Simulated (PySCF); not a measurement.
Atomic charges against the basis set

Compound: C4H10SSi.
SMILES with atom numbers: `[CH2:1]=[CH:2][CH2:3][CH2:4][S:5][SiH3:6]` (hydrogens: H7, H8 on C1; H9 on C2; H10, H11 on C3; H12, H13 on C4; H14, H15, H16 on Si6)

Geometry (PBE0-D3(BJ)/def2-SVP, Å), atoms numbered from 1 in this order:
```
atom  x, y, z in Å
C1     2.8610   -0.2105   -0.1232
C2     2.1149    0.8930   -0.2010
C3     0.7103    1.0643    0.2918
C4     0.0987   -0.1636    0.9390
S5    -1.5646    0.1153    1.6507
Si6   -2.7346    0.3612   -0.1249
H7     3.8812   -0.2303   -0.5142
H8     2.4945   -1.1361    0.3291
H9     2.5488    1.7852   -0.6691
H10    0.6763    1.9055    1.0068
H11    0.0811    1.3946   -0.5553
H12    0.0504   -1.0079    0.2335
H13    0.7070   -0.4933    1.7948
H14   -4.1570    0.2779    0.3137
H15   -2.5161    1.6722   -0.8104
H16   -2.4165   -0.7301   -1.0973
```

PBE0 throughout (PySCF), one geometry, spherical d and f functions. Isolated species at its PBE0-D3(BJ)/def2-SVP geometry (one conformer only). The first 7 of 12 kinds of atom are listed.

Mulliken charges (e):

```
        basis  functions      C1      C2      C3      C4      S5     Si6      H7
       STO-3G         48  -0.178  -0.079  -0.154  -0.220  -0.033  +0.428  +0.080
        6-31G         82  -0.353  -0.094  -0.358  -0.616  -0.087  +0.448  +0.160
       6-31G*        112  -0.393  -0.093  -0.369  -0.522  -0.122  +0.304  +0.173
     def2-SVP        142  -0.086  -0.126  +0.030  -0.206  -0.236  +0.339  +0.052
6-311+G(2d,p)        238  -0.347  +0.027  -0.389  -0.168  -0.204  +0.197  +0.124
    def2-TZVP        258  -0.288  -0.154  -0.128  -0.221  -0.208  +0.133  +0.129
```

IAO charges (e):

```csv
basis,functions,C1,C2,C3,C4,S5,Si6,H7
STO-3G,48,-0.273,-0.135,-0.268,-0.346,-0.056,+0.506,+0.135
6-31G,82,-0.331,-0.130,-0.271,-0.334,-0.163,+0.356,+0.155
6-31G*,112,-0.319,-0.126,-0.258,-0.324,-0.172,+0.494,+0.149
def2-SVP,142,-0.317,-0.123,-0.253,-0.317,-0.169,+0.506,+0.147
"6-311+G(2d,p)",238,-0.338,-0.131,-0.265,-0.331,-0.176,+0.522,+0.156
def2-TZVP,258,-0.337,-0.131,-0.265,-0.333,-0.173,+0.530,+0.155
```

Hirshfeld charges (e):

```csv
basis,functions,C1,C2,C3,C4,S5,Si6,H7
STO-3G,48,-0.073,-0.029,-0.011,-0.016,-0.092,+0.330,+0.026
6-31G,82,-0.111,-0.037,-0.053,-0.046,-0.127,+0.261,+0.046
6-31G*,112,-0.111,-0.039,-0.052,-0.043,-0.125,+0.262,+0.046
def2-SVP,142,-0.110,-0.034,-0.068,-0.059,-0.077,+0.276,+0.046
"6-311+G(2d,p)",238,-0.111,-0.042,-0.078,-0.073,-0.083,+0.277,+0.047
def2-TZVP,258,-0.113,-0.040,-0.077,-0.071,-0.081,+0.271,+0.048
```

**Question.** Which scheme is steadiest as the basis changes?

**Answer.** Largest range over the bases for any column: Hirshfeld 0.07 e, IAO 0.17 e, Mulliken 0.45 e. Hirshfeld charges move least and Mulliken charges most, counted in e. Without the minimal STO-3G basis the ranges are Hirshfeld 0.05, IAO 0.17, Mulliken 0.45 e.

**Question.** How much do the charges still move between the two largest bases, 6-311+G(2d,p) and def2-TZVP?

**Answer.** At most, over all atoms: Mulliken 0.261 e, IAO 0.008 e, Hirshfeld 0.006 e.

**Question.** What do the same runs give for the total energy, the frontier levels and the dipole moment?

**Answer.** 
```json
{"basis": "STO-3G", "energy (Eh)": "-836.0374", "HOMO (eV)": "-3.32", "LUMO (eV)": "3.66", "μ (D)": "0.85"}
{"basis": "6-31G", "energy (Eh)": "-845.5189", "HOMO (eV)": "-6.83", "LUMO (eV)": "0.27", "μ (D)": "1.94"}
{"basis": "6-31G*", "energy (Eh)": "-845.6144", "HOMO (eV)": "-6.85", "LUMO (eV)": "0.32", "μ (D)": "1.63"}
{"basis": "def2-SVP", "energy (Eh)": "-845.3294", "HOMO (eV)": "-6.89", "LUMO (eV)": "0.30", "μ (D)": "1.38"}
{"basis": "6-311+G(2d,p)", "energy (Eh)": "-845.7230", "HOMO (eV)": "-6.96", "LUMO (eV)": "-0.13", "μ (D)": "1.39"}
{"basis": "def2-TZVP", "energy (Eh)": "-845.7370", "HOMO (eV)": "-6.97", "LUMO (eV)": "0.05", "μ (D)": "1.35"}
```

The dipole is fixed by the density alone, so its range of 1.09 D shows that the density itself changes with the basis, not only its division among atoms.

Wall-clock times with 16 atoms in the input: PBE0/STO-3G NMR shielding, 4.4 s; PBE0/6-31G NMR shielding, 8.5 s; PBE0/6-31G* NMR shielding, 12 s; PBE0/def2-SVP NMR shielding, 14 s; PBE0/6-311+G(2d,p) NMR shielding, 32 s; PBE0/def2-TZVP NMR shielding, 40 s. They ran on one thread (processor not recorded). Each time covers all that its run computed.
